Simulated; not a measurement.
One start relaxed at several levels (unnamed code in def2-TZVP; correlated levels with the program's default frozen cores; PBE unrestricted, r2SCAN unrestricted, B3LYP (VWN5) unrestricted, PBE0 unrestricted, CCSD(T) unrestricted): [BH3N]+, multiplicity 1.

```xyz
5

B      0.7990    -0.0801    -0.0390
N     -0.5173     0.0653     0.0083
H      1.9344    -0.2646    -0.0317
H     -0.9885     0.9521     0.1378
H     -1.2277    -0.6726    -0.0754
```
Charge +1, spin multiplicity 1.

CCSD(T) started from a stationary point reached with PBE0/def2-TZVP. Bonds are judged by distance (1.2 times the sum of covalent radii, 1.32 for bridging hydrogen, 1.5 where pieces are held stiffly; atoms across a flat four-ring of two O, N, S or halogen bridges, and doubly bridged s-block atoms, are not joined).

```
level         first stationary point  lowering from it (kcal/mol)     final structure  point group  B–N bonds (Å)  B–H bonds (Å)  N–H bonds (Å)  lowest mode (cm⁻¹)  rough cost (core-s, shared machine)
------------  ----------------------  ---------------------------  ------------------  -----------  -------------  -------------  -------------  ------------------  -----------------------------------
PBE                          minimum                          0.0  same bonds, planar          C2v          1.319          1.179          1.029                 553                                   50
r2SCAN                       minimum                          0.0  same bonds, planar          C2v          1.312          1.171          1.021                 566                                   80
B3LYP (VWN5)                 minimum                          0.0  same bonds, planar          C2v          1.312          1.169          1.022                 579                                   60
PBE0                         minimum                          0.0  same bonds, planar          C2v          1.311          1.173          1.020                 569                                   60
CCSD(T)                      minimum                          0.0  same bonds, planar          C2v     (withheld)          1.173          1.022          (withheld)      1000 (from a pre-relaxed start)
```

Task: Estimate the withheld CCSD(T) entries.

Result: 
- CCSD(T), B–N bonds (Å): 1.320
- CCSD(T), lowest mode (cm⁻¹): 565

No other multiplicity that converged ends lower.
PBE, r2SCAN, B3LYP (VWN5), PBE0: At the end point <S²> = 0.00.
CCSD(T): At the end point <S²> of the reference = 0.00.
